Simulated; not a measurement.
The numbers below are computed, except where a source is named.
Valence configurations of the protactinium ion Pa+ (all share [Rn]). Code: a radial shooting solver on a logarithmic mesh with Libxc functionals. Model: scalar-relativistic Kohn-Sham, PBE, spin-polarised, spherical densities, point nucleus; open shells are filled with parallel spins first (spin-orbit coupling, left out, can overturn this in heavy ions). Energies are relative to 5f2 7s2; eigenvalues in eV for spin up.

5f2 7s2: E (eV) 0.000; moment (Bohr magnetons) 2; e(5f) -9.965; e(7s) -9.840
5f2 6d1 7s1: E (eV) 0.351; moment (Bohr magnetons) 4; e(5f) -8.772; e(6d) -8.371; e(7s) -9.631
5f3 7s1: E (eV) 0.657; moment (Bohr magnetons) 4; e(5f) -6.319; e(7s) -8.985
5f2 6d2: E (eV) 1.666; moment (Bohr magnetons) 4; e(5f) -7.598; e(6d) -7.595
5f1 6d1 7s2: E (eV) 2.074; moment (Bohr magnetons) 2; e(5f) -12.968; e(6d) -10.029; e(7s) -10.534
5f2 7s1 7p1: E (eV) 3.385; moment (Bohr magnetons) 4; e(5f) -11.225; e(7p) -6.747; e(7s) -10.985
5f1.5 6d0.5 7s1 7p1: E (eV) 4.229; moment (Bohr magnetons) 4; e(5f) -12.687; e(6d) -10.609; e(7p) -6.891; e(7s) -11.322
5f2 6d1 7p1: E (eV) 4.391; moment (Bohr magnetons) 4; e(5f) -10.010; e(6d) -9.267; e(7p) -6.283
5f1 7s2 7p1: E (eV) 6.290; moment (Bohr magnetons) 2; e(5f) -15.646; e(7p) -7.277; e(7s) -11.929
7s2 7p2: E (eV) 17.042; moment (Bohr magnetons) 2; e(7p) -8.576; e(7s) -13.835

NIST lists [Rn] 5f2 7s2 as the ground configuration; this level of theory agrees among the configurations tried. The energies are those of spherical high-spin densities, not of single terms.

Time and hardware: 10 timed runs behind this took 0.41 to 0.49 s of wall time each (median 0.46 s), on one thread (processor not recorded).
